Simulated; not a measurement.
## Nudged elastic band run: F2GeH6OSi

Input file:

```yaml
crystal:
  periodic: [false, false, false]
  atoms:
    - { symbol: Ge, position_ang: [0.418675, 0.039959, -0.009624] }
    - { symbol: H, position_ang: [0.601696, -0.647465, 1.352835] }
    - { symbol: H, position_ang: [1.683283, 0.462289, -0.792248] }
    - { symbol: F, position_ang: [-0.505665, 1.540065, 0.166329] }
    - { symbol: F, position_ang: [-0.487577, -0.972982, -1.118716] }
    - { symbol: O, position_ang: [-2.180386, -0.280724, 1.175229] }
    - { symbol: Si, position_ang: [-3.341677, -1.110206, 0.263962] }
    - { symbol: H, position_ang: [-2.938511, -2.553217, 0.279252] }
    - { symbol: H, position_ang: [-4.701581, -0.983769, 0.902104] }
    - { symbol: H, position_ang: [-3.436023, -0.597571, -1.146931] }
    - { symbol: H, position_ang: [-2.087732, 0.670821, 0.966508] }
basis:
  gaussian: { orbitals: def2-SVP }
hamiltonian:
  xc: pbe
  dispersion: d4
neb:
  order_check: false
  images: 4
  f_tol: 0.05
  max_iterations: 60
  climbing: false
  final_atoms:
    - { symbol: Ge, position_ang: [-0.29253439, 0.01178963, -0.71906885] }
    - { symbol: H, position_ang: [-0.42034575, 0.30584283, 3.27326664] }
    - { symbol: H, position_ang: [1.07190462, 0.00935295, -0.02342273] }
    - { symbol: F, position_ang: [-0.70017766, 1.60076366, -1.30464101] }
    - { symbol: F, position_ang: [-0.31056409, -1.00324713, -2.13715855] }
    - { symbol: O, position_ang: [-1.57913649, -0.54122635, 0.34771311] }
    - { symbol: Si, position_ang: [-3.15336027, -1.09983951, 0.04483102] }
    - { symbol: H, position_ang: [-3.1195016, -2.55106844, -0.34028257] }
    - { symbol: H, position_ang: [-3.9152013, -0.92600301, 1.32402922] }
    - { symbol: H, position_ang: [-3.79266685, -0.30056824, -1.05575047] }
    - { symbol: H, position_ang: [-0.76391422, 0.06140361, 2.62918418] }
  initial_path:
    images:
      - { positions_ang: [[0.418675, 0.039959, -0.009624], [0.601696, -0.647465, 1.352835], [1.683283, 0.462289, -0.792248], [-0.505665, 1.540065, 0.166329], [-0.487577, -0.972982, -1.118716], [-2.180386, -0.280724, 1.175229], [-3.341677, -1.110206, 0.263962], [-2.938511, -2.553217, 0.279252], [-4.701581, -0.983769, 0.902104], [-3.436023, -0.597571, -1.146931], [-2.087732, 0.670821, 0.966508]] }
      - { positions_ang: [[0.24083035, 0.05024323, -0.02671024], [0.38474297, -0.38835093, 1.54954965], [1.57397653, 0.33341166, -0.72788271], [-0.66020217, 1.49335322, -0.11098059], [-0.60853538, -1.10972089, -0.92157248], [-2.09131582, -0.18161311, 0.97906669], [-3.28178499, -1.05282705, 0.17091257], [-2.82623931, -2.43664306, 0.0155408], [-4.5147152, -1.0571353, 0.95475121], [-3.56476206, -0.47208729, -1.13953321], [-1.62749292, 0.38856953, 1.2955583]] }
      - { positions_ang: [[0.0629857, 0.06052746, -0.04379648], [0.16778993, -0.12923687, 1.7462643], [1.46467007, 0.20453432, -0.66351742], [-0.81473933, 1.44664143, -0.38829018], [-0.72949376, -1.24645978, -0.72442895], [-2.00224563, -0.08250223, 0.78290438], [-3.22189298, -0.9954481, 0.07786314], [-2.71396761, -2.32006911, -0.2481704], [-4.32784941, -1.13050159, 1.00739843], [-3.69350113, -0.34660359, -1.13213541], [-1.16725383, 0.10631806, 1.62460859]] }
      - { positions_ang: [[-0.07925618, 0.05489358, -0.18568545], [-0.03661842, 0.0614247, 2.13035063], [1.34239439, 0.11394711, -0.50975236], [-0.85364187, 1.45878117, -0.68248418], [-0.69409118, -1.25251281, -0.92811746], [-1.88199573, -0.1346027, 0.6174012], [-3.18422964, -0.99337481, 0.03403694], [-2.75016573, -2.3196394, -0.37207732], [-4.17057347, -1.11894839, 1.09178347], [-3.7648299, -0.28720304, -1.1138993], [-0.90249028, -0.01556542, 1.95714383]] }
      - { positions_ang: [[-0.18589529, 0.03334161, -0.45237715], [-0.22848209, 0.18363377, 2.70180864], [1.20714951, 0.06165003, -0.26658755], [-0.77690976, 1.52977241, -0.9935626], [-0.50232763, -1.12787997, -1.53263801], [-1.73056611, -0.33791453, 0.48255716], [-3.16879496, -1.04660716, 0.03943398], [-2.93483367, -2.43535392, -0.35617994], [-4.04288738, -1.0224757, 1.20790634], [-3.77874838, -0.29388564, -1.08482488], [-0.83320225, 0.02291909, 2.293164]] }
      - { positions_ang: [[-0.29253439, 0.01178963, -0.71906885], [-0.42034575, 0.30584283, 3.27326664], [1.07190462, 0.00935295, -0.02342273], [-0.70017766, 1.60076366, -1.30464101], [-0.31056409, -1.00324713, -2.13715855], [-1.57913649, -0.54122635, 0.34771311], [-3.15336027, -1.09983951, 0.04483102], [-3.1195016, -2.55106844, -0.34028257], [-3.9152013, -0.92600301, 1.32402922], [-3.79266685, -0.30056824, -1.05575047], [-0.76391422, 0.06140361, 2.62918418]] }
```

Launched with:

```bash
$ dft run input.yaml --threads 4 --pin off --max-ram 5120MiB --backend cpu --events-out ev --progress --plain --runs-dir out
```

Output, in part (warnings, iteration lines, the closing report on the highest movable image, with atoms numbered from 0):

```
NEB end point (image 0): max|allowed force component| = 2.466e-2 eV/Å (the criterion of neb.relax_end_points is 1.000e-2)
NEB end point (image 5): max|allowed force component| = 9.986e-3 eV/Å (the criterion of neb.relax_end_points is 1.000e-2)
NEB iter   1: max|band force component| = 1.234e1 eV/Å  barrier→ = 3.2205 eV  barrier← = 3.3005 eV  Δτ_max = 0.2000 Å  (161 SCF iters)
NEB iter   2: max|band force component| = 2.161e0 eV/Å  barrier→ = 1.5458 eV  barrier← = 1.6258 eV  Δτ_max = 0.2000 Å  (139 SCF iters)
NEB iter   3: max|band force component| = 9.806e-1 eV/Å  barrier→ = 0.9613 eV  barrier← = 1.0414 eV  Δτ_max = 0.1989 Å  (123 SCF iters)
NEB iter   4: max|band force component| = 8.530e-1 eV/Å  barrier→ = 0.9284 eV  barrier← = 1.0085 eV  Δτ_max = 0.1853 Å  (115 SCF iters)
NEB iter   5: max|band force component| = 2.791e0 eV/Å  barrier→ = 0.9322 eV  barrier← = 1.0123 eV  Δτ_max = 0.1004 Å  (124 SCF iters)
NEB iter   6: max|band force component| = 1.024e0 eV/Å  barrier→ = 0.8346 eV  barrier← = 0.9147 eV  Δτ_max = 0.2000 Å  (116 SCF iters)
NEB iter   7: max|band force component| = 4.768e-1 eV/Å  barrier→ = 0.7272 eV  barrier← = 0.8073 eV  Δτ_max = 0.1988 Å  (120 SCF iters)
NEB iter   8: max|band force component| = 3.269e-1 eV/Å  barrier→ = 0.7249 eV  barrier← = 0.8049 eV  Δτ_max = 0.1321 Å  (115 SCF iters)
NEB iter   9: max|band force component| = 3.325e-1 eV/Å  barrier→ = 0.6891 eV  barrier← = 0.7692 eV  Δτ_max = 0.0919 Å  (115 SCF iters)
NEB iter  10: max|band force component| = 1.354e-1 eV/Å  barrier→ = 0.6982 eV  barrier← = 0.7783 eV  Δτ_max = 0.0464 Å  (115 SCF iters)
NEB iter  11: max|band force component| = 1.152e-1 eV/Å  barrier→ = 0.6927 eV  barrier← = 0.7728 eV  Δτ_max = 0.2000 Å  (118 SCF iters)
NEB iter  12: max|band force component| = 3.108e-1 eV/Å  barrier→ = 0.7223 eV  barrier← = 0.8024 eV  Δτ_max = 0.1006 Å  (116 SCF iters)
NEB iter  13: max|band force component| = 5.942e-1 eV/Å  barrier→ = 0.7428 eV  barrier← = 0.8228 eV  Δτ_max = 0.0500 Å  (115 SCF iters)
NEB iter  14: max|band force component| = 1.562e-1 eV/Å  barrier→ = 0.6787 eV  barrier← = 0.7588 eV  Δτ_max = 0.1009 Å  (117 SCF iters)
NEB iter  15: max|band force component| = 2.034e-1 eV/Å  barrier→ = 0.6789 eV  barrier← = 0.7590 eV  Δτ_max = 0.0500 Å  (117 SCF iters)
NEB iter  16: max|band force component| = 8.908e-2 eV/Å  barrier→ = 0.6773 eV  barrier← = 0.7574 eV  Δτ_max = 0.1008 Å  (116 SCF iters)
NEB iter  17: max|band force component| = 6.355e-1 eV/Å  barrier→ = 0.6965 eV  barrier← = 0.7766 eV  Δτ_max = 0.0496 Å  (117 SCF iters)
NEB iter  18: max|band force component| = 6.470e-2 eV/Å  barrier→ = 0.6792 eV  barrier← = 0.7593 eV  Δτ_max = 0.0274 Å  (118 SCF iters)
NEB iter  19: max|band force component| = 5.434e-2 eV/Å  barrier→ = 0.6669 eV  barrier← = 0.7470 eV  Δτ_max = 0.0156 Å  (119 SCF iters)
NEB iter  20: max|band force component| = 5.936e-2 eV/Å  barrier→ = 0.6724 eV  barrier← = 0.7525 eV  Δτ_max = 0.0045 Å  (118 SCF iters)
NEB iter  21: max|band force component| = 2.378e-2 eV/Å  barrier→ = 0.6750 eV  barrier← = 0.7551 eV  Δτ_max = 0.0000 Å  (197 SCF iters)
Total energy: -71940.58194242 eV, -2643.7676233060 hartree
Atom 0 at    -0.346098     0.150658    -0.266879 Å, force    -0.437755    -0.026636    -0.291897 eV/Å
Atom 1 at    -0.054447     0.030485     2.014632 Å, force    -0.151451     0.022440     0.607543 eV/Å
Atom 2 at     1.158596    -0.194735    -0.075576 Å, force    -0.408945    -0.070862     0.409105 eV/Å
Atom 3 at    -0.333416     1.856551    -0.613694 Å, force    -0.033446     0.041748    -0.136758 eV/Å
Atom 4 at    -0.750261    -0.860932    -1.639185 Å, force     0.021212     0.016739    -0.475374 eV/Å
Atom 5 at    -1.943647    -0.045059     0.565487 Å, force     0.125841    -0.075658    -0.262424 eV/Å
Atom 6 at    -3.188086    -1.112531     0.101097 Å, force     0.020461     0.003815    -0.094557 eV/Å
Atom 7 at    -2.674282    -2.524610     0.088093 Å, force    -0.037764    -0.021889    -0.053418 eV/Å
Atom 8 at    -4.271885    -1.006068     1.139083 Å, force     0.101867     0.080802    -0.005416 eV/Å
Atom 9 at    -3.720779    -0.706404    -1.235659 Å, force    -0.096898    -0.076997    -0.079970 eV/Å
Atom 10 at    -0.851193    -0.020156     1.961301 Å, force     0.896878     0.106497     0.383165 eV/Å
Dipole moment:     0.171243    -0.260262     0.280667 e Å
```

It converged. No image climbed, so the highest image needn't sit at the top of the path. A band with more images between the same ends climbed to 1.43 eV, so this one has probably stepped over the top. The orbitals stay closed-shell, which can raise the energy where a bond breaks towards radicals; this wasn't checked here.

Final band (atoms are numbered from 1 in the order of the input):

```
image  path coordinate (Å)  energy (kJ/mol)  Ge1–H2 (Å)  O6–H11 (Å)  Ge1–O6 (Å)
    0                 0.00              0.0        1.54        0.98        2.87
    1                 1.26             12.6        1.54        0.97        2.62
    2                 2.51             58.3        1.61        0.99        2.25
    3                 3.77             65.1        2.30        1.77        1.81
    4                 5.03             -4.8        3.38        2.36        1.76
    5                 6.28             -7.7        4.01        2.50        1.76
```

The run took 100 s on 4 threads of Arm Neoverse V2, on a shared host, peak memory 0.19 GiB.
